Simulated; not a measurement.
Reactions of `C=NBI`.

Program: an electronic-structure code. Geometries: PBE0-D4/def2-TZVP. ΔE: electronic, gas phase. CBS: MP2 limit from def2 TZ/QZ plus the TZ coupled-cluster correction, frozen cores. This one scheme is used for every species. Functionals use def2-TZVPP. def2 core potentials past Kr. For I outer-core shells are correlated without core-valence functions, which leaves a few kJ/mol of doubt a bond. One conformer a species, not always the lowest.

```tsv
reaction	CCSD/CBS(def2) (eV)	ωB97X-V (eV)	CCSD(T)/CBS(def2) (eV)
`C=NBI` + CH₄ → `C=NBC` + HI	0.73	0.69	0.75
`C=NBI` + H₂ → `BI` + `C=N`	0.85	0.91	0.91
`C=NBI` + fluoromethane → `FCBI` + `C=N`	1.07	1.07	1.08
`C=NBI` + `C#C[SiH2]C[SiH3]` → `C#CBN=C` + `[SiH3]C[SiH2]I`	-0.34	-0.33	-0.32
```

Largest T1 diagnostic: 0.016, for `C#CBN=C`.

Wall times of runs on species here: PBE0-D4/def2-TZVP relaxation (12 runs), 0.15 to 66 s each. They ran on 2 to 4 threads of various Arm Neoverse and Intel Xeon processors (where recorded). Some shared hosts; development build.
